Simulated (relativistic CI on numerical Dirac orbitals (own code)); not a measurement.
## Forbidden lines of Mt CV

Method of calculation: Dirac-Coulomb-Breit CI, orbitals from a KLI potential per configuration, QED by a radiative potential, unscaled Slater integrals (own radial code, finite nucleus).

Configurations in the expansion (outside the closed core 1s2): 2s2.2p, 2s.2p2, 2p3, 2s2.3s, 2s2.3p, 2s2.3d, 2p2.3s, 2p2.3p, 2s.2p.3s, 2p2.3d, 2s.2p.3p, 2s2.4s, 2s2.4p, 2s.2p.3d, 2s2.4d, 2s2.4f. Levels of other configurations are missing.

| λ vac (nm) | Lower | Upper | Type | A (s⁻¹) | gf | Branching (%) |
| --- | --- | --- | --- | --- | --- | --- |
| 0.03118 | 2s2.2p 2P°_1/2 [1] | 2s2.4f 2F°_5/2 [65] | E2 | 5.41e+13 | 4.73e-03 | 2.9 |
| 0.03142 | 2s2.2p 2P°_1/2 [1] | 2s2.4p 2P°_3/2 [61] | E2 | 1.16e+13 | 6.89e-04 | 5.0 |
| 0.03770 | 2s2.2p 2P°_3/2 [3] | 2s.2p.3d 2F°_7/2 [100] | E2 | 1.28e+14 | 2.18e-02 | 3.9 |
| 0.03775 | 2s.2p2 4P_3/2 [4] | 2p2.3d 4D_7/2 [103] | E2 | 1.64e+14 | 2.80e-02 | 18.2 |
| 0.03778 | 2s.2p2 2D_5/2 [5] | 2p2.3d 2G_9/2 [104] | E2 | 1.81e+14 | 3.87e-02 | 21.8 |
| 0.03780 | 2s2.2p 2P°_3/2 [3] | 2s.2p.3d 2P°_1/2 [99] | E2 | 2.17e+14 | 9.30e-03 | 2.5 |
| 0.03784 | 2s2.2p 2P°_3/2 [3] | 2s.2p.3d 2D°_3/2 [98] | E2 | 2.12e+14 | 1.82e-02 | 3.0 |
| 0.03788 | 2s2.2p 2P°_1/2 [1] | 2s.2p.3d 2P°_3/2 [42] | E2 | 2.15e+14 | 1.85e-02 | 2.7 |
| 0.03788 | 2s.2p2 4P_1/2 [2] | 2p2.3d 2D_5/2 [43] | E2 | 1.75e+14 | 2.26e-02 | 2.2 |
| 0.03789 | 2s2.2p 2P°_1/2 [1] | 2s.2p.3d 2F°_5/2 [41] | E2 | 1.82e+14 | 2.35e-02 | 2.3 |
| 0.03843 | 2s.2p2 4P_3/2 [4] | 2p2.3d 4D_1/2 [90] | E2 | 1.57e+14 | 6.96e-03 | 4.7 |
| 0.03845 | 2s.2p2 4P_3/2 [4] | 2p2.3d 4F_3/2 [88] | E2 | 1.26e+14 | 1.12e-02 | 3.0 |
| 0.03845 | 2s.2p2 4P_3/2 [4] | 2p2.3d 4F_5/2 [87] | E2 | 6.41e+13 | 8.52e-03 | 3.6 |
| 0.03848 | 2s.2p2 2D_5/2 [5] | 2p2.3d 2G_7/2 [89] | E2 | 6.81e+13 | 1.21e-02 | 5.3 |
| 0.03850 | 2s.2p2 2D_5/2 [5] | 2p2.3d 4F_5/2 [87] | E2 | 5.53e+13 | 7.38e-03 | 3.1 |
| 0.03862 | 2s.2p2 4P_1/2 [2] | 2p2.3d 2D_3/2 [38] | E2 | 1.74e+14 | 1.55e-02 | 10.4 |
| 0.03864 | 2s2.2p 2P°_1/2 [1] | 2s.2p.3d 2F°_5/2 [33] | E2 | 1.34e+14 | 1.79e-02 | 8.7 |
| 0.03866 | 2s.2p2 2D_3/2 [6] | 2p2.3d 2G_7/2 [89] | E2 | 9.41e+13 | 1.69e-02 | 7.3 |
| 0.03868 | 2s.2p2 2P_1/2 [7] | 2p2.3d 4F_5/2 [87] | E2 | 4.54e+13 | 6.11e-03 | 2.5 |
| 0.03916 | 2s.2p2 4P_3/2 [4] | 2s.2p.3p 4D_7/2 [67] | E2 | 1.36e+13 | 2.50e-03 | 9.1 |
| 0.03916 | 2s2.2p 2P°_1/2 [1] | 2s2.3p 2P°_3/2 [26] | E2 | 2.13e+13 | 1.96e-03 | 11.7 |
| 0.03920 | 2s.2p2 2D_5/2 [5] | 2s.2p.3p 4D_7/2 [67] | E2 | 8.00e+12 | 1.47e-03 | 5.3 |
| 0.03937 | 2s.2p2 4P_1/2 [2] | 2s.2p.3p 2D_5/2 [29] | E2 | 1.74e+13 | 2.42e-03 | 11.2 |
| 0.04126 | 2s2.2p 2P°_3/2 [3] | 2s2.4f 2F°_7/2 [66] | E2 | 7.28e+13 | 1.49e-02 | 4.2 |
| 0.04185 | 2s2.2p 2P°_3/2 [3] | 2s2.4p 2P°_3/2 [61] | E2 | 6.68e+12 | 7.01e-04 | 2.9 |
| 0.05682 | 2s2.2p 2P°_3/2 [3] | 2s2.3p 2P°_3/2 [26] | E2 | 1.64e+13 | 3.17e-03 | 8.9 |
| 0.05687 | 2s.2p2 4P_3/2 [4] | 2s.2p.3p 4P_3/2 [28] | E2 | 1.19e+13 | 2.32e-03 | 2.1 |
| 0.05688 | 2s.2p2 2D_5/2 [5] | 2s.2p.3p 2D_5/2 [29] | E2 | 9.21e+12 | 2.68e-03 | 5.9 |
| 0.05689 | 2s.2p2 4P_5/2 [9] | 2s.2p.3p 4D_7/2 [67] | E2 | 1.17e+13 | 4.53e-03 | 7.8 |
| 0.06556 | 2s2.2p 2P°_3/2 [3] | 2s2.3p 2P°_1/2 [16] | E2 | 2.60e+13 | 3.35e-03 | 23.0 |

Terms are leading LS components. Brackets give the number of a level in order of energy, since labels repeat. The list gives strong lines, with weight on those to low levels, among the lowest 113 of 132 levels, so that lines to higher ones, which can be the strongest, are missing. Levels whose partners in the same complex of configurations lie outside the list can be far off, and so can their lines. Rates are taken at the computed energies, electric ones in the length gauge.

At this charge energies of transitions that change n are usually good to better than 1 %, and those within a shell (Δn = 0) to a few per cent.

LS names give the leading component of a level, which can be under half, so a name can repeat, a term be missing and a line seem to break the LS rules.

Time and hardware: the calculation behind this needed 0.64 s (wall time) on one thread (processor not recorded).
